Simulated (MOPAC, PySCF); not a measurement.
[Zr(NH2)3(OCH3)], neutral singlet in the gas phase. 

Cartesian coordinates (Å):
```xyz
15

Zr     0.2510    -0.1596     0.1619
N     -0.6621     1.6184     0.6558
H     -1.6336     1.7218     0.9745
H     -0.2912     2.5597     0.4837
N      0.9662    -0.9833     1.9080
H      0.9976    -0.5269     2.8267
H      1.2049    -1.9734     2.0457
N      1.8835     0.2998    -1.0055
H      1.8645     0.4528    -2.0216
H      2.8675     0.2646    -0.7163
O     -0.9741    -1.3676    -0.7552
C     -1.8445    -2.2276    -1.4150
H     -1.3537    -2.7100    -2.2928
H     -2.7450    -1.6869    -1.7907
H     -2.2008    -3.0424    -0.7416
```
Charge 0, spin multiplicity 1.

All levels are single points at this geometry (PBE-D3(BJ)/def2-SVP); Pople sets use spherical d functions. Orbital energies aren't observables, and empty levels follow the basis.

B3LYP/6-31G* (LANL2DZ on Zr) in PySCF gives gap (eV) = 6.27.

Question: Estimate the gap (eV) from each of these levels: B3LYP-D3(BJ)/def2-TZVP in PySCF; TPSSh-D3(BJ)/def2-TZVP in PySCF; B3LYP/6-311+G** (LANL2DZ on Zr) in PySCF; B3LYP/LANL2DZ in PySCF; BP86/6-31G* (LANL2DZ on Zr) in PySCF; PBE/6-31G* (LANL2DZ on Zr) in PySCF; SVWN5/6-31G* (LANL2DZ on Zr) in PySCF; PM6 in MOPAC.

Answer: 
| level | gap (eV) |
|---|---|
| B3LYP-D3(BJ)/def2-TZVP in PySCF | 6.19 |
| TPSSh-D3(BJ)/def2-TZVP in PySCF | 5.72 |
| B3LYP/6-311+G** (LANL2DZ on Zr) in PySCF | 6.17 |
| B3LYP/LANL2DZ in PySCF | 6.36 |
| BP86/6-31G* (LANL2DZ on Zr) in PySCF | 4.56 |
| PBE/6-31G* (LANL2DZ on Zr) in PySCF | 4.55 |
| SVWN5/6-31G* (LANL2DZ on Zr) in PySCF | 4.58 |
| PM6 in MOPAC | 9.85 |
